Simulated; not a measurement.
Cost and result for the atomization energy of C₂H₇NSi, SMILES `CC1N[SiH2]1` (11 atoms, 11 bonds).

Z-matrix (Å, degrees):
```
C
C 1 1.504
H 1 1.092 2 111.0
H 1 1.095 2 110.9 3 119.5
H 1 1.093 2 110.8 3 -120.4
N 2 1.495 1 115.4 3 -46.5
Si 2 1.836 1 126.8 3 25.7
H 2 1.093 1 113.5 3 178.1
H 6 1.010 2 116.3 1 -121.2
H 7 1.482 2 118.7 1 151.4
H 7 1.479 2 124.3 1 -4.5
```

Total charge 0; spin multiplicity 1. The geometry is a stationary point of PBE0-D4/def2-TZVP. Program: an electronic-structure code. All runs use 2 threads of an Arm Neoverse V1 on a shared host. Times are those of one run each, without the atoms' runs, and a repeat can differ threefold. Electronic energies, without spin–orbit coupling; frozen cores. CCSD(T)/CBS adds CCSD(T) − MP2 in def2-TZVPP to the MP2 limit, and its time is that of the two runs behind it. T1 = 0.012. B3LYP takes the VWN-RPA correlation (the form of Gaussian; ORCA's B3LYP/G).

CCSD(T)/CBS is a level of theory with its own doubt, some kJ/mol a heavy atom from the limit and from the frozen cores, so smaller differences don't rank the functionals.

| level | functions | wall time | atomization (kJ/mol) | difference from CCSD(T)/CBS | per bond |
| --- | --- | --- | --- | --- | --- |
| LDA (SPW92)/def2-TZVPP | 233 | 1.9 s | 4494.3 | 555.8 | 50.5 |
| BLYP-D4/def2-TZVPP | 233 | 3.1 s | 3936.0 | -2.5 | -0.2 |
| CCSD(T)/def2-SVP | 95 | 4.5 s | 3704.1 | -234.4 | -21.3 |
| B3LYP-D4/def2-TZVPP (with forces) | 233 | 6.5 s | 3947.9 | 9.4 | 0.9 |
| r2SCAN-D4/def2-TZVPP (with forces) | 233 | 7.5 s | 3941.1 | 2.6 | 0.2 |
| r2SCANh-D4/def2-TZVPP | 233 | 7.5 s | 3920.6 | -17.9 | -1.6 |
| B2PLYP/def2-TZVPP | 233 | 7.5 s | 3899.3 | -39.2 | -3.6 |
| PBE-QIDH/def2-TZVPP | 233 | 8 s | 3913.8 | -24.7 | -2.2 |
| B97M-V/def2-TZVPP | 233 | 15 s | 3952.5 | 14.0 | 1.3 |
| ωB97M-V/def2-TZVPP (with forces) | 233 | 17 s | 3956.8 | 18.3 | 1.7 |
| MP2/def2-QZVPP | 451 | 32 s | 3932.2 | -6.3 | -0.6 |
| CCSD(T)/def2-TZVPP | 233 | 8 min | 3831.0 | -107.5 | -9.8 |
| CCSD(T)/CBS(def2) | – | 8.5 min | 3938.5 | 0.0 | 0.0 |

Leaving LDA and LC-ωPBE aside and taking each functional with its dispersion term where it has one, the values, not all of them listed here, spread over 170.8 kJ/mol, from BHLYP-D4 to PBE-D4. LDA lies +501.4 kJ/mol from PBE without D4, its usual overbinding. At CCSD(T), def2-SVP lies −234.4 kJ/mol from the extrapolated value and def2-TZVPP −107.5 kJ/mol: correlation converges slowly with the basis, and small sets miss more of it in the bonded molecule than in its fragments. From r2SCAN to r2SCAN0 (25 % exact exchange), in def2-TZVPP and without D4, the atomization energy moves by −50.3 kJ/mol: exact exchange takes away binding that semilocal exchange gives to molecules.
